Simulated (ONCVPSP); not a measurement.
Varying the ONCV potential for Am

Base potential:

```
Element                 : americium
Generator               : ONCVPSP 4.0.1
Type                    : optimised norm-conserving Vanderbilt (ONCV)
Functional              : PBE
Relativity              : scalar-relativistic
Frozen core             : [Rn] 5f6
Valence charge          : 3
Reference configuration : 6d1 7s2
Partial waves           : 7s: rc 3.05 bohr, ncon 4, nbas 8, qcut 1.9 1/bohr, 2 projectors, debl 0.7 Ha; p scattering state at 0.16 Ha: rc 3.55 bohr, ncon 4, nbas 7, qcut 2.5 1/bohr, 2 projectors, debl 2.2 Ha; 6d: rc 3.35 bohr, ncon 3, nbas 8, qcut 4.2 1/bohr, 1 projector
Local potential         : polynomial inside 1.90 bohr (lpopt 2, dvloc0 3 Ha)
Core correction         : Teter function, fcfact 5.25, rcfact 1.3
```

In the p channel the program set the typed energies aside and used 0.050, 2.250 Ha.

Cutoffs, loose and tight: the cutoffs (Ha) at which the residual kinetic energy of the hardest occupied pseudo-wave falls to 1 and 0.1 mHa per electron. They do not see the model core or the augmentation charge, which bear on the density cutoff. Test errors are all-electron minus pseudo excitation energies from the reference, over the configurations 6d1 7s1; 6d1 7s0; 6d1 7s1.5; 6d1 7s1 7p1. A dash means not determined; rows that change the core or the reference have their own tests.

For the base: The cutoffs count occupied waves only; projector 2 of the p channel, the hardest unoccupied one, needs 14 Ha at the loose tolerance.

```csv
change,outcome,"cutoff, loose","cutoff, tight",bound ghosts,GHOST(+) flags above zero,largest test error (meV)
base,"generated, projector energies reset by the program",5.2 Ha,8.3 Ha,none,"s, p",-125
"core correction Teter function, fcfact 1.5, rcfact 1.3","generated, projector energies reset by the program",5.2 Ha,8.3 Ha,none,"s, p",+64
"core correction Teter function, fcfact 2.2, rcfact 1.3","generated, projector energies reset by the program",5.2 Ha,8.3 Ha,none,"s, p",+24
"core correction Teter function, fcfact 3.9, rcfact 1.3","generated, projector energies reset by the program",5.2 Ha,8.3 Ha,none,"s, p",-64
"core correction Teter function, fcfact 4.7, rcfact 1.3","generated, projector energies reset by the program",5.2 Ha,8.3 Ha,none,"s, p",-101
"core correction Teter function, fcfact 5.4, rcfact 1.3","generated, projector energies reset by the program",5.2 Ha,8.3 Ha,none,"s, p",-131
"core correction Teter function, fcfact 6.1, rcfact 1.3","generated, projector energies reset by the program",5.2 Ha,8.3 Ha,none,"s, p",-160
"core correction Teter function, fcfact 6.8, rcfact 1.3","generated, projector energies reset by the program",5.2 Ha,8.3 Ha,none,"s, p",-187
```

Q: What comes out with this change to the base: core correction Teter function, fcfact 2.8, rcfact 1.3?

A: outcome: generated, projector energies reset by the program; cutoff, loose: 5.2 Ha; cutoff, tight: 8.3 Ha; bound ghosts: none; GHOST(+) flags above zero: s, p; largest test error (meV): -16.

Q: What comes out with this change to the base: core correction Teter function, fcfact 7.7, rcfact 1.3?

A: outcome: generated, projector energies reset by the program; cutoff, loose: 5.2 Ha; cutoff, tight: 8.3 Ha; bound ghosts: none; GHOST(+) flags above zero: s, p; largest test error (meV): -220.

Reading the sweep of the fcfact (base included, trends over the rows without a ghost): The loose cutoff stays near 5.2 Ha. The median size of the test errors (rows with all tests solved) rises from 6.3 meV at 1.5 to 33.5 meV at 7.7, with one reversal.

Run times: 10 timed runs behind this took 5.4 to 5.6 s of wall time each (median 5.5 s), on one thread (processor not recorded).
